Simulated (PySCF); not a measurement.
Input and output of a core-ionisation job on `C[BH2-]C#N`.

Method: delta-SCF UKS SCAN, pcX-2 on the ionised atom, pcseg-1 elsewhere, spin-free X2C in PySCF 2.14.0.

Input of the driver that calls PySCF (job settings, then Cartesian coordinates in Å):

```
{"job": {"kind": "xps"}, "charge": -1, "multiplicity": 1}
C     -1.0938    -0.3376     0.0594
B      0.2787     0.5379    -0.1248
C      1.5475    -0.2468     0.4441
N      2.4683    -0.8273     0.8634
H     -1.3126    -0.5707     1.1185
H     -1.0581    -1.3054    -0.4753
H     -1.9698     0.2116    -0.3336
H      0.2102     1.6200     0.4856
H      0.5020     0.7829    -1.3241
```

Output:

```
ground state, core basis on atom 0 (C), 112 functions
  cycle   1  E = -158.74697162  |g| = 5.60e-01
  cycle   2  E = -158.68291710  |g| = 7.64e-01
  cycle   3  E = -158.84090592  |g| = 1.49e-01
  cycle   4  E = -158.84507031  |g| = 8.35e-02
  cycle   5  E = -158.84661635  |g| = 1.88e-02
  cycle   6  E = -158.84670281  |g| = 4.74e-03
  cycle   7  E = -158.84670843  |g| = 1.23e-03
  cycle   8  E = -158.84670929  |g| = 2.15e-04
  E(ground) = -158.85232744 Eh
hole in C 1s of atom 0
  cycle   1  E = -147.80814335  |g| = 1.50e+00
  cycle   2  E = -147.22397053  |g| = 1.75e+00
  cycle   3  E = -148.29772064  |g| = 4.17e-01
  cycle   4  E = -148.23401433  |g| = 5.38e-01
  cycle   5  E = -148.37152012  |g| = 5.79e-02
  cycle   6  E = -148.37295042  |g| = 1.35e-02
  cycle   7  E = -148.37304186  |g| = 5.43e-03
  cycle   8  E = -148.37306240  |g| = 1.32e-03
  cycle   9  E = -148.37306429  |g| = 6.37e-04
  cycle  10  E = -148.37306430  |g| = 2.32e-04
  E(ion) = -148.37752427 Eh   <S^2> = 0.7681   hole on atom = 1.000   binding energy = 285.034 eV
ground state, core basis on atom 1 (B), 112 functions
  cycle   1  E = -158.83925176  |g| = 5.06e-02
  cycle   2  E = -158.83889904  |g| = 4.47e-02
  cycle   3  E = -158.83906192  |g| = 4.00e-02
  cycle   4  E = -158.83939852  |g| = 1.47e-02
  cycle   5  E = -158.83945148  |g| = 1.22e-03
  cycle   6  E = -158.83945270  |g| = 1.55e-04
  E(ground) = -158.84698496 Eh
hole in B 1s of atom 1
  cycle   1  E = -151.47975215  |g| = 1.18e+00
  cycle   2  E = -150.76239550  |g| = 1.59e+00
  cycle   3  E = -151.68770335  |g| = 6.68e-01
  cycle   4  E = -151.80476125  |g| = 4.45e-01
  cycle   5  E = -151.89491836  |g| = 5.88e-02
  cycle   6  E = -151.89667188  |g| = 1.51e-02
  cycle   7  E = -151.89680935  |g| = 5.52e-03
  cycle   8  E = -151.89683986  |g| = 2.18e-03
  cycle   9  E = -151.89684803  |g| = 1.47e-03
  cycle  10  E = -151.89685301  |g| = 8.41e-04
  cycle  11  E = -151.89685355  |g| = 3.80e-04
  E(ion) = -151.90531065 Eh   <S^2> = 0.7739   hole on atom = 1.000   binding energy = 188.893 eV
ground state, core basis on atom 2 (C), 112 functions
  cycle   1  E = -158.85155066  |g| = 5.88e-02
  cycle   2  E = -158.85104990  |g| = 5.06e-02
  cycle   3  E = -158.85075590  |g| = 6.21e-02
  cycle   4  E = -158.85163863  |g| = 3.73e-03
  cycle   5  E = -158.85164319  |g| = 4.04e-04
  E(ground) = -158.85892674 Eh
hole in C 1s of atom 2
  cycle   1  E = -147.79844213  |g| = 1.49e+00
  cycle   2  E = -145.76067586  |g| = 2.34e+00
  cycle   3  E = -148.07183816  |g| = 6.50e-01
  cycle   4  E = -147.91717465  |g| = 9.41e-01
  cycle   5  E = -148.34035641  |g| = 1.15e-01
  cycle   6  E = -148.34338308  |g| = 7.95e-02
  cycle   7  E = -148.34689648  |g| = 1.37e-02
  cycle   8  E = -148.34707655  |g| = 7.05e-03
  cycle   9  E = -148.34716273  |g| = 4.27e-03
  cycle  10  E = -148.34722539  |g| = 2.00e-03
  cycle  11  E = -148.34723685  |g| = 7.02e-04
  cycle  12  E = -148.34723697  |g| = 1.84e-04
  E(ion) = -148.35290053 Eh   <S^2> = 0.8123   hole on atom = 1.000   binding energy = 285.884 eV
ground state, core basis on atom 3 (N), 112 functions
  cycle   1  E = -158.86271857  |g| = 7.84e-02
  cycle   2  E = -158.86111643  |g| = 9.18e-02
  cycle   3  E = -158.86186950  |g| = 7.06e-02
  cycle   4  E = -158.86295725  |g| = 7.41e-03
  cycle   5  E = -158.86297145  |g| = 7.38e-04
  cycle   6  E = -158.86297179  |g| = 2.37e-04
  E(ground) = -158.86704706 Eh
hole in N 1s of atom 3
  cycle   1  E = -143.49237326  |g| = 1.85e+00
  cycle   2  E = -140.94562858  |g| = 2.66e+00
  cycle   3  E = -143.89095363  |g| = 6.84e-01
  cycle   4  E = -144.07615786  |g| = 4.75e-01
  cycle   5  E = -144.18543595  |g| = 2.05e-01
  cycle   6  E = -144.20171274  |g| = 4.79e-02
  cycle   7  E = -144.20291265  |g| = 1.51e-02
  cycle   8  E = -144.20306773  |g| = 7.94e-03
  cycle   9  E = -144.20312891  |g| = 3.50e-03
  cycle  10  E = -144.20315360  |g| = 1.09e-03
  cycle  11  E = -144.20315426  |g| = 5.96e-04
  cycle  12  E = -144.20315546  |g| = 9.08e-05
  E(ion) = -144.20781368 Eh   <S^2> = 0.7968   hole on atom = 1.000   binding energy = 398.898 eV
```

Atoms in this output count from 0. The cycles run on a coarser grid; E(ground) and E(ion) are re-evaluated on a finer one, so they differ from the last cycles. The run used up to 112 basis functions and 70 SCF iterations in all.

Time: 11 s. Hardware: one thread of an Arm Neoverse V2 (shared host).

Binding energies (atoms from 0): C1s of atom 0 285.03 eV; B1s of atom 1 188.89 eV; C1s of atom 2 285.88 eV; N1s of atom 3 398.90 eV.

Isolated species at its PBE0-D3(BJ)/def2-SVP geometry, gas phase.
